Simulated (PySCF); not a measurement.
C6H6O, SMILES C1=C(CC#C)OC1. Atoms are numbered in the order given.

```xyz
13

C      2.7910     0.9826    -0.3258
C      1.9675     0.1309    -0.0797
C      0.9691    -0.8992     0.2180
C     -0.4344    -0.3897     0.2161
C     -1.4829    -0.2646     1.0504
C     -2.2202     0.3452    -0.1191
O     -1.0061     0.1477    -0.9217
H      3.5188     1.7400    -0.5468
H      1.0513    -1.7110    -0.5282
H      1.1694    -1.3495     1.2039
H     -1.7025    -0.4860     2.0904
H     -3.0607    -0.2237    -0.5478
H     -2.4689     1.4168    -0.0581
```
Charge 0, spin multiplicity 1.

Coordinates come from a B3LYP-D3(BJ)/def2-SVP optimisation. The structure was generated by enumeration, and PubChem lists no compound with its InChIKey, so it may never have been made. One conformer was computed; it need not be the lowest.

Computed with PBE/pcSseg-1 in PySCF.

GIAO shieldings, no solvent; atoms listed in one row are averaged. δ = σ(ref) − σ: ¹³C against TMS (σ = 182.0 ppm); ¹⁷O against H2O (σ = 334.3 ppm); ¹H against TMS (σ = 31.49 ppm), references at their B3LYP-D3(BJ)/def2-TZVP geometries, non-relativistic.

**Question.** Estimate the chemical shifts. (An estimate is asked for; the answer gives what the named calculation found.)

**Answer.** 
| nucleus | atoms | count | δ (ppm) |
|---|---|---|---|
| ¹³C | C4 | 1 | 169.8 |
| ¹³C | C5 | 1 | 105.7 |
| ¹³C | C6 | 1 | 83.3 |
| ¹³C | C2 | 1 | 80.9 |
| ¹³C | C1 | 1 | 74.0 |
| ¹³C | C3 | 1 | 26.4 |
| ¹⁷O | O7 | 1 | 199.9 |
| ¹H | H11 | 1 | 5.83 |
| ¹H | H12, H13 | 2 | 5.42 |
| ¹H | H9 | 1 | 3.60 |
| ¹H | H10 | 1 | 3.26 |
| ¹H | H8 | 1 | 1.95 |
